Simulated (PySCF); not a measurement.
C7H11F3O.
Atom-mapped SMILES: `[F:1][CH2:2][C@@H:3]1[CH2:4][O:5][CH2:6][C@H:7]([CH:8]([F:9])[F:10])[CH2:11]1` (hydrogens: H12, H13 on C2; H14 on C3; H15, H16 on C4; H17, H18 on C6; H19 on C7; H20 on C8; H21, H22 on C11)

The same species was optimised twice, with GFN2-xTB and with PBE0-D3(BJ)/def2-SVP (PySCF), and the same property calculations (PySCF, gas phase) were run on both structures.

| coordinate | GFN2-xTB | PBE0-D3(BJ)/def2-SVP | change |
| --- | --- | --- | --- |
| C7–C8 (Å) | 1.523 | 1.510 | -0.013 |
| C2–C3 (Å) | 1.524 | 1.512 | -0.012 |
| C6–C7 (Å) | 1.538 | 1.528 | -0.010 |
| C3–C4 (Å) | 1.534 | 1.526 | -0.008 |
| C4–O5 (Å) | 1.406 | 1.399 | -0.007 |
| C3–C11 (Å) | 1.532 | 1.525 | -0.007 |
| C7–C11 (Å) | 1.530 | 1.525 | -0.005 |
| O5–C6 (Å) | 1.406 | 1.402 | -0.004 |
| F1–C2 (Å) | 1.373 | 1.374 | +0.001 |
| C8–F9 (Å) | 1.355 | 1.354 | -0.001 |
| C8–F10 (Å) | 1.356 | 1.357 | +0.001 |
| C3–C11–C7 (°) | 109.3 | 110.6 | +1.3 |
| F9–C8–F10 (°) | 106.1 | 107.3 | +1.2 |
| C8–C7–C11 (°) | 110.6 | 111.5 | +0.9 |
| C6–C7–C11 (°) | 109.1 | 110.1 | +1.0 |
| C6–C7–C8 (°) | 111.0 | 111.9 | +0.9 |
| C2–C3–C11 (°) | 111.1 | 112.0 | +0.9 |
| C4–O5–C6 (°) | 112.1 | 112.9 | +0.8 |
| C2–C3–C4 (°) | 110.8 | 111.6 | +0.8 |
| F1–C2–C3–C4 (°) | -176 | 180 | -4 |
| C6–C7–C8–F9 (°) | 62 | 57 | -5 |

Rotational constants: A = 1755, B = 623.6, C = 512.0 MHz (GFN2-xTB) against A = 1752, B = 633.0, C = 515.5 MHz (PBE0-D3(BJ)/def2-SVP). Point groups within 0.08 Å: C1 and C1.

On the GFN2-xTB structure: HOMO (eV) -7.59 [PBE0/pcSseg-1]; LUMO (eV) 1.36 [PBE0/pcSseg-1]; dipole (D) 1.51 [PBE0/pcSseg-1]; GIAO shielding of F1 (ppm) 433.9 [PBE0/pcSseg-1]; GIAO shielding of C2 (ppm) 99.2 [PBE0/pcSseg-1]; GIAO shielding of C3 (ppm) 145.5 [PBE0/pcSseg-1]; GIAO shielding of C4 (ppm) 115.9 [PBE0/pcSseg-1]; GIAO shielding of O5 (ppm) 302.7 [PBE0/pcSseg-1]; GIAO shielding of C6 (ppm) 117.8 [PBE0/pcSseg-1]; GIAO shielding of C7 (ppm) 143.2 [PBE0/pcSseg-1]; GIAO shielding of C8 (ppm) 62.5 [PBE0/pcSseg-1].

Task: What do these properties become on the PBE0-D3(BJ)/def2-SVP structure?

Result: 
```
                                    property          level  on GFN2-xTB  on PBE0-D3(BJ)/def2-SVP  change
                                   HOMO (eV)  PBE0/pcSseg-1        -7.59                    -7.61   -0.02
                                   LUMO (eV)  PBE0/pcSseg-1         1.36                     1.29   -0.07
                                  dipole (D)  PBE0/pcSseg-1         1.51                     1.43   -0.08
energy, GFN2-xTB geometry as zero (kcal/mol)  PBE0/pcSseg-1          0.0                     -0.5    -0.5
                  GIAO shielding of F1 (ppm)  PBE0/pcSseg-1        433.9                    433.1    -0.8
                  GIAO shielding of C2 (ppm)  PBE0/pcSseg-1         99.2                     99.3    +0.1
                  GIAO shielding of C3 (ppm)  PBE0/pcSseg-1        145.5                    146.4    +0.9
                  GIAO shielding of C4 (ppm)  PBE0/pcSseg-1        115.9                    115.8    -0.1
                  GIAO shielding of O5 (ppm)  PBE0/pcSseg-1        302.7                    304.7    +2.0
                  GIAO shielding of C6 (ppm)  PBE0/pcSseg-1        117.8                    118.6    +0.8
                  GIAO shielding of C7 (ppm)  PBE0/pcSseg-1        143.2                    144.0    +0.8
                  GIAO shielding of C8 (ppm)  PBE0/pcSseg-1         62.5                     63.3    +0.8
```

The heavy atoms differ by 0.044 Å rms after alignment. Among bonds between heavy atoms C2–C3 and C7–C8 change most and about equally (-0.013 to -0.012 Å). Changes are differences of the printed values. Neither structure is proved a minimum here.

Wall time of the runs with 22 atoms in the input: PBE0/pcSseg-1 NMR shielding (2 runs), 50 to 53 s each on 1 to 2 threads; PBE0-D3(BJ)/def2-SVP geometry optimisation, 2.2 min on 2 threads. They ran on Intel Xeon at 2.8 GHz (where recorded). The times give a sense of scale, and aren't a controlled comparison. Some hosts were shared, so the times are rough.
